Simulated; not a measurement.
`C=C[SiH](O)O`, relaxed with RKS PBE-D4/def2-SVP from a rough embedded geometry. The force threshold is 0.03 eV/Å; the program also tests the step.

Total charge 0; spin multiplicity 1.

Start:

```xyz
11

C    -1.317   -0.563   -1.098
C    -0.033   -0.235   -1.029
Si    0.904    0.282    0.464
O     0.160   -0.420    1.874
O     0.974    1.893    0.651
H    -1.816   -0.772   -2.048
H    -2.011   -0.475   -0.227
H     0.557   -0.320   -1.891
H     2.235   -0.313    0.361
H     0.152   -1.343    1.862
H     0.195    2.266    1.081
```

How much energy does the relaxation release, and in how many steps? (Estimate.)

The program gave: 11.12 kcal/mol, in 39 steps, 8 of them rejected.

Which bonds change most? (Estimate.)

Computed: Si3–O4 from 1.742 to 1.682 Å; Si3–O5 from 1.624 to 1.682 Å; C2–H8 from 1.048 to 1.106 Å; O4–H10 from 0.922 to 0.972 Å.

Give the relaxed structure. (Estimate.)

Computed: 
```xyz
11

C    -1.323   -0.661   -1.179
C    -0.122   -0.052   -1.101
Si    0.845    0.094    0.489
O    -0.141   -0.636    1.640
O     1.207    1.697    0.849
H    -1.891   -0.726   -2.124
H    -1.786   -1.124   -0.291
H     0.305    0.395   -2.019
H     2.202   -0.544    0.436
H     0.263   -0.739    2.519
H     0.441    2.296    0.782
```
